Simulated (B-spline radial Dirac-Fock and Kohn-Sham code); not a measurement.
Scattering functions of Ac³⁷⁺

System: Ac³⁷⁺, 1s2 2s2 2p6 3s2 3p6 3d10 4s2 4p6 4d10 4f6.

Input file task.json (cfg lists n, l and occupation; rrms is the nuclear radius in fm):

```json
{"items": [{
  "Z": 89,
  "q": 37,
  "cfg": [[1, 0, 2], [2, 0, 2], [2, 1, 6], [3, 0, 2], [3, 1, 6], [3, 2, 10], [4, 0, 2], [4, 1, 6], [4, 2, 10], [4, 3, 6]],
  "A": 227,
  "rrms": 5.6697,
  "do": ["scatter"],
  "s": [0.0, 0.06, 0.07, 0.09, 0.1, 0.12, 0.15, 0.18, 0.21, 0.26, 0.31, 0.37, 0.45, 0.54, 0.64, 0.77, 0.93, 1.12, 1.34, 1.61, 1.93, 2.32, 2.78],
  "pz": [0, 0.1, 0.13, 0.18, 0.24, 0.33, 0.44, 0.59, 0.79, 1.1, 1.4, 1.9, 2.6, 3.5, 4.6, 6.2, 8.4, 11.0, 15.0, 20.0, 27.0],
  "hv_scatter": [8047.8, 10000, 20000, 30000, 100000, 200000, 500000, 1000000]
}]}
```

Launch: `python xray_run.py task.json out`

The computed values come from an atomic code on a B-spline grid: configuration-average Dirac-Fock orbitals. f₀ is the Fourier transform of the spherical electron density, S the Waller-Hartree incoherent function, and s = sin θ/λ.

```tsv
s (Å⁻¹)	f₀	S
0	52.000	0.000
0.06	51.903	0.073
0.07	51.868	0.099
0.09	51.781	0.163
0.1	51.730	0.201
0.12	51.612	0.288
0.15	51.396	0.448
0.18	51.134	0.642
0.21	50.826	0.868
0.26	50.217	1.314
0.31	49.493	1.839
0.37	48.484	2.563
0.45	46.927	3.664
0.54	44.935	5.043
0.64	42.499	6.691
0.77	39.125	8.915
0.93	34.906	11.634
1.12	30.173	14.687
1.34	25.461	17.906
1.61	21.057	21.429
1.93	17.591	25.105
2.32	14.998	28.927
2.78	12.867	32.543
```

f₀ starts at the number of electrons, 52, and has fallen to half at s ≈ 1.31 Å⁻¹. The sum of ⟨r²⟩ over the electrons is 3.675 bohr².
